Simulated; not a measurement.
Results of a calculation; reference values are marked as such.
Pa4+, configuration [Xe] 4f14 5d10 5f2 6s1 6p6 (not the ground configuration). Level of theory: Dirac Kohn-Sham, PBE, spin-unpolarised, spherical densities, point nucleus; open shells fill j = l - 1/2 first (a radial shooting solver on a logarithmic mesh with Libxc functionals).

X-ray form factor f0, the Fourier transform of the density (f0(0) = 87):

sin(theta)/lambda (1/angstrom),f0 (electrons)
0.05,86.140
0.1,83.732
0.15,80.216
0.2,76.125
0.25,71.921
0.3,67.898
0.4,60.803
0.5,54.857
0.6,49.720
0.8,41.304
1,34.926
1.25,28.786
1.5,23.921
2,17.440

The run behind this took 0.17 s (wall time) on one thread (processor not recorded).
